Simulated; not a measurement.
Total energies of W(NEt)Br4 (C2H5Br4NW) from the program at PBE0-D4/def2-TZVP, gas phase (1 Eh = 27.2114 eV = 2625.5 kJ/mol). The reference geometry is relaxed at r2SCAN-D4/def2-SVP.

```xyz
13

W    -1.6302   -1.0268    0.2963
N    -0.1983   -0.3450   -0.3485
C     0.9949    0.2748   -0.8060
C     1.5467    1.2564    0.2236
H     1.7247   -0.5255   -1.0306
H     0.7641    0.7823   -1.7613
H     2.4636    1.7208   -0.1679
H     0.8144    2.0480    0.4382
H     1.7866    0.7405    1.1645
Br   -2.3067   -2.6599   -1.4499
Br   -3.3688    0.5036   -0.6121
Br   -1.8576    0.1807    2.4579
Br   -0.7334   -2.9500    1.5958
```

| state | geometry | energy (Eh) |
| --- | --- | --- |
| charge 0 singlet | reference | -10496.63748 |
| charge 1 doublet | reference | -10496.29866 |
| charge 1 doublet | relaxed at r2SCAN-D4/def2-SVP | -10496.31725 |
| charge 0 triplet | relaxed at r2SCAN-D4/def2-SVP | -10496.58329 |

In the def2 sets W takes a core potential; there is no spin–orbit coupling.

Task: Work out the vertical ionisation energy to the doublet.

Result: E(charge 1 doublet) − E(charge 0 singlet) = -10496.29866 − (-10496.63748) = 0.33882 Eh = 9.22 eV. For comparison, −ε of the highest occupied level is 7.60 eV at this level, 1.62 eV less.

Task: How much does the charge 1 doublet relax, and what is the adiabatic ionisation energy?

Result: Relaxation: -10496.29866 − (-10496.31725) = 0.01859 Eh = 0.51 eV. Adiabatic ionisation energy: 0.32023 Eh = 8.71 eV, without zero-point energy. Bonds change on the way (0 lost, 1 formed), so the relaxed form is another species. In the charge 1 doublet, Br10 and Br13 lie 2.86 Å apart (atoms count from 1), so these atoms are partly bonded to each other.

Task: Which of the charge 0 states is lowest, and how far above it are the others?

Result: The singlet. triplet: -10496.58329 − (-10496.63748) = 0.05419 Eh = 142.3 kJ/mol.

Cost: 4 timed runs behind this (PBE0-D4/def2-TZVP single point; inputs of 13 atoms) took 16 to 19 s of wall time each, on one NVIDIA H100 GPU, with 2 threads of AMD EPYC 7R13. Launch command: `dft run in.yaml --threads 2 --pin off --events-out ev --progress --plain --max-ram 32768MiB --backend cuda --devices 0, --max-vram 18GiB`. The hosts and some GPUs were shared with other jobs. The program was a development build.
